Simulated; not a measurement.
Reaction (redistribution): `[OH][GaH][SeH]` + `C[O][Zn][OH]` → `[OH][Zn][SeH]` + `C[O][GaH][OH]`

Program: an electronic-structure code. Geometries: PBE0-D4/def2-TZVP. ΔE: electronic, gas phase. CCSD(T)/CBS is the MP2 limit (def2-TZVPP, def2-QZVPP) plus CCSD(T) − MP2 in def2-TZVPP, frozen cores. DFT in def2-TZVPP. HSE06 is defined as in plane-wave codes. For Ga, Se outer-core shells are correlated without core-valence functions, which leaves a few kJ/mol of doubt a bond. Scalar relativity is left out up to krypton. Each species was taken in one conformer, which may not be the lowest.

CCSD(T)/CBS gives -10.2 kcal/mol.

(1) Another level gave -9.2 kcal/mol. Which?
A. BHLYP/def2-TZVPP
B. HSE06/def2-TZVPP
C. BLYP/def2-TZVPP
D. HF/def2-TZVPP

Largest T1 diagnostic among the species: 0.017.

## Answers

(1) B. HSE06 -9.2, BHLYP -10.4, BLYP -8.1, HF/def2-TZVPP -11.7 kcal/mol.

From PBE to PBE0 (25 % exact exchange), in def2-TZVPP and without D4, ΔE moves by −1.1 kcal/mol. Leaving LDA and LC-ωPBE aside and taking each functional with its dispersion term where it has one, the values, not all of them listed here, spread over 2.2 kcal/mol, from BHLYP-D4 to revPBE-D4. LDA lies −0.8 kcal/mol from PBE without D4.

CCSD(T)/CBS has its own doubt, a few kJ/mol and more with outer-core shells, so smaller differences from it don't rank the levels.

Wall-clock times of runs on species here (5 to 9 atoms): revPBE-D4/def2-TZVPP single point (4 runs), 1.4 to 2.4 s each on 2 to 4 threads; PBE0-D4/def2-TZVP vibrational analysis (4 runs), 78 s to 2.4 min each on 2 to 4 threads, plus one NVIDIA H100 GPU for one of the runs. They ran on various AMD EPYC and Arm Neoverse processors. The hosts and some GPUs were shared, so the times are rough. The program was a development build.
